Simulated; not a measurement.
Computed with an electronic-structure code on PBE0-D4/def2-TZVP structures; ΔE is electronic, products minus reactants. CCSD(T)/CBS is the MP2 limit (def2-TZVPP, def2-QZVPP) plus CCSD(T) − MP2 in def2-TZVPP, frozen cores. DFT in def2-TZVPP. Elements past krypton have def2 core potentials. For Br, Ge, In outer-core shells are correlated without core-valence functions, which leaves a few kJ/mol of doubt a bond. Scalar relativity is left out up to krypton. One conformer a species, not always the lowest.

Consider the redistribution: `[F][In]([SH])[Br]` + `C[CH2][GeH2][Cl]` → `C[CH2][In]([F])[SH]` + `[Cl][GeH2][Br]`.

(1) Is it downhill or uphill in electronic energy at CCSD(T)/CBS, and by how much? (An estimate is asked.)

(2) What do these levels give: B97M-V, r2SCAN, r2SCANh, RPA@PBE/def2-TZVPP, HF/def2-TZVPP, MP2/def2-QZVPP? (An estimate is asked.)

(3) What do rigid-rotor, harmonic-oscillator terms from PBE0-D4/def2-TZVP frequencies (298.15 K, 1 bar) make of the CCSD(T)/CBS value? (Best estimate.)

Largest T1 diagnostic among the species: 0.014.

Results:

(1) The program gave: Uphill: ΔE = +57.3 kJ/mol.

(2) Computed: B97M-V 58.4, r2SCAN 53.3, r2SCANh 54.7, RPA@PBE/def2-TZVPP 52.1, HF/def2-TZVPP 69.4, MP2/def2-QZVPP 53.8 kJ/mol.

(3) The calculation gave: ΔZPE = -1.5 kJ/mol, ΔH = +56.3 kJ/mol, ΔS = 10 J/(mol·K), ΔG = +53.3 kJ/mol. Modes under 50 cm⁻¹ make the entropy rough.

At CCSD(T), def2-SVP lies +7.6 kJ/mol from the extrapolated value and def2-TZVPP −2.8 kJ/mol. From r2SCAN to r2SCAN0 (25 % exact exchange), in def2-TZVPP and without D4, ΔE moves by +3.3 kJ/mol.

Wall-clock times of runs on species here (5 to 11 atoms): PBE0-D4/def2-TZVPP single point (4 runs), 2.1 to 7 s each; CCSD(T)/def2-SVP single point (4 runs), 3.1 to 18 s each; B97M-V/def2-TZVPP single point (4 runs), 5 to 19 s each; PBE0-D4/def2-TZVP relaxation (4 runs), 17 s to 4.1 min each; CCSD(T)/def2-TZVPP single point (4 runs), 27 s to 9.9 min each; PBE0-D4/def2-TZVP vibrational analysis (4 runs), 60 s to 6.2 min each. They ran on 2 to 4 threads (processor not recorded). The program was a development build.
